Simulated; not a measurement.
Results of a calculation; reference values are marked as such.
S V, configuration [Ne] 3s2. Level of theory: scalar-relativistic Kohn-Sham, PBE, spin-unpolarised, spherical densities, finite nucleus; Fermi nuclear charge, rms radius 3.2611 fm (a radial shooting solver on a logarithmic mesh with Libxc functionals).

Unscreened Slater integrals over Kohn-Sham orbitals (hartree).

integral      value
F0(3s,3s)   0.61316
F0(3s,2p)   0.80862
G1(3s,2p)  0.067696
F0(3s,2s)   0.80050
G0(3s,2s)  0.053915
F0(3s,1s)   0.89369
G0(3s,1s)  0.028528
F0(2p,2p)    2.0874
F2(2p,2p)   0.96658
F0(2p,2s)    1.9744
G1(2p,2s)    1.1699
F0(2p,1s)    2.9179
G1(2p,1s)   0.42130
F0(2s,2s)    1.8998
F0(2s,1s)    2.6818
G0(2s,1s)   0.22332
F0(1s,1s)    9.7162

Time and hardware: the run behind this took 0.05 s on one thread (processor not recorded).
